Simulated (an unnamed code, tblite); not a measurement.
Two members of one family (Same ligands, another metal), computed with the unnamed code in the gas phase. The two geometries come from different levels. HOMO and LUMO are taken over both spins. Binding counts from free atoms in the multiplicity of their measured ground term, without zero-point energy. Singlets are spin-restricted. Names give formal oxidation states. A dash marks a value that wasn't run or was left out as unsound. The structures are stationary points that may keep the symmetry of their start. Remarks come from the PBE and PBE0 runs and from stability tests at other levels; not every state was tested. HOMO above LUMO (over both spins in singlets and doublets, within one spin in higher multiplets; at PBE or PBE0), or a gap under 0.15 eV within one spin, warns that the state may not be the lowest or that an electron is smeared out.

First: fac-MnBr3(THF)3 (quintet, charge 0, r2SCAN-D4/def2-SVP geometry).

Cartesian coordinates in Å:
```
Mn -1.1650 -0.3690 1.1463
Br -3.2601 -1.2486 0.4399
O 0.7659 0.3083 1.5250
C 1.9048 -0.4437 1.0236
C 3.0823 0.0920 1.8157
C 2.4453 0.3008 3.1896
C 1.0868 0.8797 2.8385
H 1.9597 -0.2813 -0.0618
H 1.7280 -1.5129 1.2281
H 3.9281 -0.6122 1.8240
H 3.4326 1.0502 1.3946
H 2.3132 -0.6690 3.6966
H 3.0218 0.9671 3.8484
H 0.2853 0.5997 3.5349
H 1.0956 1.9746 2.7156
Br -0.6929 -2.1148 2.8596
O -0.9961 1.1725 -0.6121
C -0.0073 2.2199 -0.5282
C -0.4979 3.3058 -1.4718
C -2.0097 3.2031 -1.2749
C -2.2168 1.6996 -1.1963
H 0.9722 1.7938 -0.8011
H 0.0340 2.5820 0.5138
H -0.0850 4.2954 -1.2214
H -0.2236 3.0722 -2.5152
H -2.2991 3.6643 -0.3161
H -2.5965 3.6683 -2.0800
H -3.0603 1.4007 -0.5594
H -2.3389 1.2424 -2.1963
Br -2.1696 1.5671 2.3092
O -0.2622 -1.6458 -0.4859
C -0.3418 -1.2779 -1.8831
C -0.0059 -2.5506 -2.6413
C -0.6658 -3.6041 -1.7541
C -0.3366 -3.0972 -0.3589
H 0.3513 -0.4414 -2.0575
H -1.3692 -0.9387 -2.0997
H -0.3895 -2.5333 -3.6733
H 1.0867 -2.7031 -2.6821
H -1.7581 -3.5986 -1.9060
H -0.2961 -4.6263 -1.9254
H -1.0947 -3.3383 0.3976
H 0.6454 -3.4525 0.0012
```

```tsv
level	HOMO (eV)	LUMO (eV)	gap (eV)	binding per atom (eV)
PBE-D4/def2-SVP	-4.56	-4.21	0.35	4.25
PBE-D4/def2-TZVP	-4.71	-4.34	0.37	4.18
r2SCAN-D4/def2-TZVP	-5.22	-4.68	0.54	4.10
B3LYP-D4/6-31G	-5.96	-4.13	1.83	3.99
PBE0-D4/def2-SVP	-6.23	-4.16	2.07	4.16
```

Metal–donor distances: 3 × Br 2.38 to 2.49 Å, 3 × O 2.08 to 2.34 Å. Remarks: spin-contaminated (⟨S²⟩ up to 6.28), HOMO above LUMO (singlet), restricted SCF unstable in HF (singlet), spin-contaminated (⟨S²⟩ up to 2.52) (triplet).

Second: fac-VBr3(THF)3 (triplet, charge 0, PBE-D4/def2-SVP geometry).

```xyz
43

V    -0.654    1.101   -0.975
Br   -2.004    0.366   -2.875
O     0.434    1.353    0.939
C    -0.150    0.836    2.169
C     0.557    1.588    3.290
C     0.748    2.968    2.651
C     1.137    2.611    1.224
H    -0.004   -0.261    2.183
H    -1.237    1.064    2.155
H    -0.044    1.608    4.221
H     1.538    1.123    3.524
H    -0.213    3.525    2.646
H     1.513    3.592    3.153
H     0.830    3.351    0.462
H     2.226    2.415    1.118
Br   -2.221    2.735   -0.050
O     0.936   -0.388   -1.369
C     2.210   -0.280   -0.670
C     3.193   -1.089   -1.506
C     2.679   -0.814   -2.923
C     1.170   -0.874   -2.733
H     2.066   -0.650    0.364
H     2.494    0.794   -0.638
H     4.240   -0.769   -1.343
H     3.123   -2.171   -1.264
H     2.972    0.206   -3.246
H     3.038   -1.539   -3.679
H     0.591   -0.234   -3.424
H     0.777   -1.914   -2.790
Br    0.808    2.657   -2.165
O    -1.588   -0.595    0.099
C    -1.238   -1.959   -0.276
C    -2.379   -2.822    0.248
C    -3.577   -1.887    0.051
C    -3.006   -0.541    0.473
H    -0.245   -2.190    0.157
H    -1.176   -2.003   -1.384
H    -2.464   -3.778   -0.304
H    -2.237   -3.058    1.325
H    -3.863   -1.851   -1.020
H    -4.469   -2.171    0.644
H    -3.456    0.332   -0.033
H    -3.057   -0.387    1.573
```

Q: Estimate how these quantities change from the first to the second (second minus first).

A: 
```csv
level,Δ HOMO (eV),Δ LUMO (eV),Δ gap (eV),Δ binding per atom (eV)
PBE-D4/def2-SVP,0.60,0.60,0.01,–
PBE-D4/def2-TZVP,0.60,0.58,-0.02,–
r2SCAN-D4/def2-TZVP,0.41,0.85,0.44,–
B3LYP-D4/6-31G,0.08,1.42,1.34,0.08
PBE0-D4/def2-SVP,-0.06,1.48,1.54,0.07
```

Metal–donor distances: 3 × Br 2.44 to 2.45 Å, 3 × O 2.21 to 2.22 Å. Remarks: HOMO above LUMO (singlet), restricted SCF unstable in HF (singlet).

Cost (inputs of 43 atoms, on AMD EPYC 7R13), for example: PBE-D4/def2-SVP single point in the unnamed code (2 runs), 5.5 s each on one NVIDIA H100 GPU, with 2 to 4 threads; PBE0-D4/def2-SVP single point in the unnamed code (2 runs), 6.5 to 7.5 s each on one NVIDIA H100 GPU, with 2 to 4 threads; PBE-D4/def2-TZVP single point in the unnamed code (5 runs), 7.5 to 16 s each on one NVIDIA H100 GPU, with 2 to 4 threads; r2SCAN-D4/def2-TZVP single point in the unnamed code (4 runs), 9 to 20 s each on one NVIDIA H100 GPU, with 2 to 4 threads; PBE-D4/def2-SVP relaxation in the unnamed code, 46 s on one NVIDIA H100 GPU, with 4 threads; r2SCAN-D4/def2-SVP relaxation in the unnamed code, 94 s on one NVIDIA H100 GPU, with 2 threads. Each time covers all that its run computed. The hosts and some GPUs were shared, so the times are rough. The unnamed code was a development build.
